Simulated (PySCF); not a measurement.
Heteroatom series: benzo-fused heterole. All species are isolated molecules in the gas phase. Strings in code marks are SMILES.

The four lowest singlet excitations (Tamm–Dancoff). These are PBE-D3(BJ)/def2-TZVP // PBE0-D3(BJ)/def2-SVP (PySCF 2.14.0) values and carry that method's errors. Excitations are Tamm–Dancoff values on a coarser integration grid. The basis has no diffuse functions, so Rydberg states are missing or too high.

```tsv
state	energy (eV)	wavelength (nm)	oscillator strength
S1	2.98	416	0.019
S2	3.48	356	0.000
S3	3.80	326	0.041
S4	4.22	294	0.000
```

Problem. Identify which member gives these states.
(A) `[CH]1=Cc2cccc[c]2[GaH]1`
(B) `F[Si]1(F)C=Cc2ccccc21`
(C) `CC1(C)C=Cc2ccccc21`
(D) `c1ccc2occc2c1`

Solution. A, `[CH]1=Cc2cccc[c]2[GaH]1`
